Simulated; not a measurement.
Reactions of ClFH$_{6}$N$_{2}$Si$_{2}$, SMILES `N[SiH](F)[SiH](N)Cl`.

Computed with an electronic-structure code on PBE0-D4/def2-TZVP structures; ΔE is electronic, products minus reactants. CCSD(T)/CBS is the MP2 limit (def2-TZVPP, def2-QZVPP) plus CCSD(T) − MP2 in def2-TZVPP, frozen cores. This one scheme is used for every species. DFT in def2-TZVPP. For Ge, Se outer-core shells are correlated without core-valence functions, which leaves a few kJ/mol of doubt a bond. Scalar relativity is left out up to krypton. Each species was taken in one conformer, which may not be the lowest.

```tsv
reaction	r2SCAN-D4 (eV)	ωB97M-V (eV)	CCSD(T)/CBS(def2) (eV)
`N[Si@H](Cl)[Si@@H](N)F` + `N[SiH](Cl)CCl` → `N[SiH](F)CCl` + `N[Si@@H](Cl)[Si@@H](N)Cl`	-0.08	-0.07	-0.08
`N[Si@H](Cl)[Si@@H](N)F` + `[OH][Ge]([F])([Cl])[Cl]` → `N[Si@H](Cl)[Si@@H](N)O` + `[F][Ge]([F])([Cl])[Cl]`	0.24	0.25	0.29
`N[Si@H](Cl)[Si@@H](N)F` + H₂O → `N[Si@H](Cl)[Si@@H](N)O` + H–F	0.46	0.46	0.45
`N[Si@H](Cl)[Si@@H](N)F` + `B[SiH2]OC` → `CO[SiH](N)Cl` + `B[SiH2][SiH](N)F`	-0.45	-0.40	-0.39
`N[Si@H](Cl)[Si@@H](N)F` + `[NH2][GeH2][F]` → `N[SiH](Cl)[GeH2][F]` + `N[SiH](N)F`	-0.71	-0.72	-0.70
`N[Si@H](Cl)[Si@@H](N)F` + `O[SiH3]` → `N[SiH](Cl)O[SiH3]` + `N[SiH2]F`	-1.41	-1.48	-1.47
`N[Si@H](Cl)[Si@@H](N)F` + `N[SiH2]N` → `N[SiH2]N[SiH](N)Cl` + `N[SiH2]F`	-0.93	-1.02	-0.99
`N[Si@H](Cl)[Si@@H](N)F` + `CBOC` → `CBO[SiH](N)F` + `C[SiH](N)Cl`	-2.27	-2.33	-2.32
`N[Si@H](Cl)[Si@@H](N)F` + `F[C]1=[C](F)[GeH2]1` → `N[Si@H](F)[Si@@H](N)F` + `F[C]1=[C](Cl)[GeH2]1`	-0.71	-0.70	-0.81
`N[Si@H](Cl)[Si@@H](N)F` + `N[SiH2]C[SeH]` → `N[SiH](F)[SeH]` + `N[SiH2]C[SiH](N)Cl`	-1.51	-1.55	-1.49
```

Largest T1 diagnostic: 0.014, for `F[C]1=[C](F)[GeH2]1`.

Wall-clock times of runs on species here (2 to 15 atoms): PBE0-D4/def2-TZVPP single point (29 runs), 0.15 to 14 s each on 2 to 4 threads, plus one NVIDIA H100 GPU for 8 of the runs; PBE0-D4/def2-TZVP vibrational analysis (18 runs), 0.8 s to 4.3 min each on 2 to 4 threads, plus one NVIDIA H100 GPU for 2 of the runs. They ran on various AMD EPYC, Arm Neoverse and Intel Xeon processors (where recorded). Some hosts and some GPUs were shared, so the times are rough. The program was a development build.
